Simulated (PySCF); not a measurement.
Two-component Hartree-Fock for Rf⁹⁹⁺ (rutherfordium, charge +99)

Start: [He] 2s2 2p1; 2p3/2 filled at m_j = +3/2. Calculated with PySCF 2.14 in an uncontracted even-tempered set (16 s from 110 bohr⁻², ratio 2.4; 14 p from 150 bohr⁻², ratio 2.4; 5 d from 460 bohr⁻², ratio 2.6; 4 f from 700 bohr⁻², ratio 2.6): generalised Hartree-Fock with the X2C-1e Hamiltonian and a Gaussian nucleus; one run each with spin-orbit coupling (SO) screened by Boettger's factors, then bare. This is a chosen level, not necessarily the ground level.

```tsv
spinor shell	electrons	ε, screened SO (eV)	ε, bare SO (eV)	weight of nominal j (bare SO)	rms radius, bare SO (bohr)
1s1/2	2	-172589.7	-172590.6	1.000	0.0124
2s1/2	2	-43886.9	-43887.2	1.000	0.0492
2p3/2	1	-35791.1	-35759.7	1.000	0.0507
```

```
   quantity   screened SO       bare SO
E (hartree)  -17550.13489  -17548.98330
        M_J           3/2           3/2
       ⟨J²⟩         3.750         3.750
       ⟨L²⟩         2.000         2.000
       ⟨S²⟩         0.750         0.750
```

Each row is a mean over spinors that exchange with the open shell spreads, by up to 104.50 eV (2s1/2).

Breit and QED terms are absent; they matter most for the inner s and p1/2 levels.

Densities and radii are taken from the X2C orbitals without a picture-change correction, which distorts them close to the nucleus.
